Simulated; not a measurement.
Consider the redistribution: `[F][Ga]([F])[O][SiH3]` + `C[O][Zn][Cl]` → `[SiH3][O][Zn][Cl]` + `C[O][Ga]([F])[F]`.

Calculated with an electronic-structure code (gas phase, PBE0-D4/def2-TZVP geometries, no zero-point term in ΔE). CBS: MP2 limit from def2 TZ/QZ plus the TZ coupled-cluster correction, frozen cores. Functionals use def2-TZVPP. For Ga outer-core shells are correlated without core-valence functions, which leaves a few kJ/mol of doubt a bond. Scalar relativity is left out up to krypton. Each species was taken in one conformer, which may not be the lowest.

```json
{"level": "ωB97X-V", "ΔE (eV)": "-0.15"}
{"level": "B2PLYP", "ΔE (eV)": "-0.15"}
```

Task: What does CCSD(T)/CBS give? (Best estimate.)

Result: The calculation gave: -0.17 eV. The listed levels differ from it by 0.02, 0.02 eV.

Task: What do rigid-rotor, harmonic-oscillator terms from PBE0-D4/def2-TZVP frequencies (298.15 K, 1 bar) make of the CCSD(T)/CBS value? (An estimate is asked.)

Result: Computed: ΔZPE = +0.01 eV, ΔH = -0.16 eV, ΔS = 0 J/(mol·K), ΔG = -0.16 eV. Modes under 50 cm⁻¹ make the entropy rough.

Largest T1 diagnostic among the species: 0.015.

Leaving LDA and LC-ωPBE aside and taking each functional with its dispersion term where it has one, the values, not all of them listed here, spread over 0.03 eV, from PBE-QIDH to BLYP-D4.

CCSD(T)/CBS has its own doubt, a few kJ/mol and more with outer-core shells, so smaller differences from it don't rank the levels.

Wall-clock times of runs on species here (7 to 8 atoms): BLYP-D4/def2-TZVPP single point (4 runs), 1.2 to 5.5 s each; PBE0-D4/def2-TZVPP single point (4 runs), 2.6 to 7 s each; PBE0-D4/def2-TZVP relaxation (4 runs), 25 s to 2 min each; CCSD(T)/def2-TZVPP single point (2 runs), 2.4 to 3.3 min each. They ran on 4 threads of various AMD EPYC and Arm Neoverse processors (where recorded). Some hosts were shared, and the program was a development build.
